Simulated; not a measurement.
Program: an electronic-structure code.

Input file:

```yaml
crystal:
  periodic: [false, false, false]
  atoms:
    - { symbol: Ge, position_ang: [-0.346246, -0.535857, -0.123708] }
    - { symbol: H, position_ang: [-0.634124, -0.869902, 1.339642] }
    - { symbol: H, position_ang: [1.114793, -0.479496, -0.568074] }
    - { symbol: Cl, position_ang: [-1.294716, 1.329321, -0.616225] }
    - { symbol: F, position_ang: [-1.129336, -1.745826, -1.088723] }
    - { symbol: Si, position_ang: [1.346535, 2.810779, 1.367447] }
    - { symbol: H, position_ang: [2.474982, 3.359485, 2.179203] }
    - { symbol: H, position_ang: [1.663336, 2.946998, -0.0829] }
    - { symbol: H, position_ang: [0.085453, 3.533968, 1.699095] }
    - { symbol: H, position_ang: [1.189022, 1.35843, 1.700744] }
basis:
  gaussian: { orbitals: def2-SVP }
hamiltonian:
  xc: pbe0
  dispersion: d4
neb:
  order_check: false
  images: 5
  f_tol: 0.5
  max_iterations: 8
  final_atoms:
    - { symbol: Ge, position_ang: [0.24221371, 0.57688911, -0.6582167] }
    - { symbol: H, position_ang: [0.0047413, -0.11137884, 2.66367301] }
    - { symbol: H, position_ang: [1.17124874, -0.15978556, -1.63592204] }
    - { symbol: Cl, position_ang: [-1.44546523, 1.30959226, -1.78732386] }
    - { symbol: F, position_ang: [-0.39827553, -0.66404601, 0.39259033] }
    - { symbol: Si, position_ang: [1.04894146, 2.36985405, 0.68800216] }
    - { symbol: H, position_ang: [2.18835411, 1.89970563, 1.52711736] }
    - { symbol: H, position_ang: [1.50381491, 3.44643496, -0.23953391] }
    - { symbol: H, position_ang: [-0.08030609, 2.84815273, 1.53248344] }
    - { symbol: H, position_ang: [0.23443162, 0.19248167, 3.32363121] }
  initial_path:
    images:
      - { positions_ang: [[-0.346246, -0.535857, -0.123708], [-0.634124, -0.869902, 1.339642], [1.114793, -0.479496, -0.568074], [-1.294716, 1.329321, -0.616225], [-1.129336, -1.745826, -1.088723], [1.346535, 2.810779, 1.367447], [2.474982, 3.359485, 2.179203], [1.663336, 2.946998, -0.0829], [0.085453, 3.533968, 1.699095], [1.189022, 1.35843, 1.700744]] }
      - { positions_ang: [[-0.23084607, -0.35487448, -0.08715472], [-0.42065603, -0.58599639, 1.52168572], [1.2298037, -0.31420592, -0.55706079], [-1.2134826, 1.49505862, -0.65272059], [-1.01655639, -1.61640164, -0.9221562], [1.22349852, 2.63150448, 1.19027135], [2.35806289, 2.91124121, 2.02008477], [1.57613128, 2.99106296, -0.15689151], [0.04163871, 3.35403834, 1.66169421], [0.922105, 1.19647281, 1.78874877]] }
      - { positions_ang: [[-0.11544614, -0.17389196, -0.05060145], [-0.20718806, -0.30209078, 1.70372944], [1.34481439, -0.14891584, -0.54604757], [-1.1322492, 1.66079624, -0.68921618], [-0.90377678, -1.48697728, -0.75558941], [1.10046203, 2.45222997, 1.0130957], [2.24114377, 2.46299742, 1.86096654], [1.48892655, 3.03512793, -0.23088303], [-0.00217557, 3.17410868, 1.62429341], [0.655188, 1.03451562, 1.87675354]] }
      - { positions_ang: [[-4.621e-05, 0.00709056, -0.01404817], [0.00627991, -0.01818517, 1.88577316], [1.45982509, 0.01637425, -0.53503436], [-1.0510158, 1.82653386, -0.72571177], [-0.79099717, -1.35755292, -0.58902261], [0.97742555, 2.27295545, 0.83592005], [2.12422466, 2.01475363, 1.70184831], [1.40172183, 3.07919289, -0.30487454], [-0.04598986, 2.99417902, 1.58689262], [0.388271, 0.87255843, 1.96475831]] }
      - { positions_ang: [[0.0807071, 0.19702341, -0.22877102], [0.00576704, -0.04924973, 2.14507311], [1.36363297, -0.04234569, -0.90199692], [-1.18249894, 1.65421999, -1.07958247], [-0.66008996, -1.12638395, -0.2618183], [1.00126419, 2.30525498, 0.78661409], [2.14560114, 1.97640429, 1.64360466], [1.43575286, 3.20160691, -0.28309433], [-0.0574286, 2.94550359, 1.56875623], [0.33699121, 0.64586618, 2.41771594]] }
      - { positions_ang: [[0.1614604, 0.38695626, -0.44349386], [0.00525417, -0.08031428, 2.40437306], [1.26744086, -0.10106562, -1.26895948], [-1.31398209, 1.48190613, -1.43345316], [-0.52918274, -0.89521498, 0.06538601], [1.02510283, 2.33755452, 0.73730813], [2.16697762, 1.93805496, 1.58536101], [1.46978388, 3.32402094, -0.26131412], [-0.06886734, 2.89682816, 1.55061983], [0.28571141, 0.41917392, 2.87067358]] }
      - { positions_ang: [[0.24221371, 0.57688911, -0.6582167], [0.0047413, -0.11137884, 2.66367301], [1.17124874, -0.15978556, -1.63592204], [-1.44546523, 1.30959226, -1.78732386], [-0.39827553, -0.66404601, 0.39259033], [1.04894146, 2.36985405, 0.68800216], [2.18835411, 1.89970563, 1.52711736], [1.50381491, 3.44643496, -0.23953391], [-0.08030609, 2.84815273, 1.53248344], [0.23443162, 0.19248167, 3.32363121]] }
  n_images: 5
```

Launched with:

```bash
$ dft run input.yaml --threads 4 --pin off --max-ram 5120MiB --backend cpu --events-out ev --progress --plain --runs-dir out
```

Q: What happens when this is run?

A: The input was rejected before any iteration.

```
Error: YAML parse error: error: line 44 column 3: unknown field `n_images`, expected one of images, spring, climbing, order_check, relax_end_points, f_tol, exx_force_gate, max_iterations, max_displacement, density_extrapolation, optimiser, initial_path, freeze_fraction, magnetization_jump, magnetization_bend, levels_near_fermi, parallel_images, constraints, final_atoms
  --> <input>:44:3
   |
42 |       - { positions_ang: [[0.1614604, 0.38695626, -0.44349386], [0.…
43 |       - { positions_ang: [[0.24221371, 0.57688911, -0.6582167], [0.…
44 |   n_images: 5
   |   ^ unknown field `n_images`, expected one of images, spring, climbing, order_check, relax_end_points, f_tol, exx_force_gate, max_iterations, max_displacement, density_extrapolation, optimiser, initial_path, freeze_fraction, magnetization_jump, magnetization_bend, levels_near_fermi, parallel_images, constraints, final_atoms
```

The PBE0-D4/def2-SVP path search behind this (10 atoms in its input) lasted 0.02 s of wall time on 4 threads of Arm Neoverse V2. The host was shared, so the time is rough. The program was a development build.
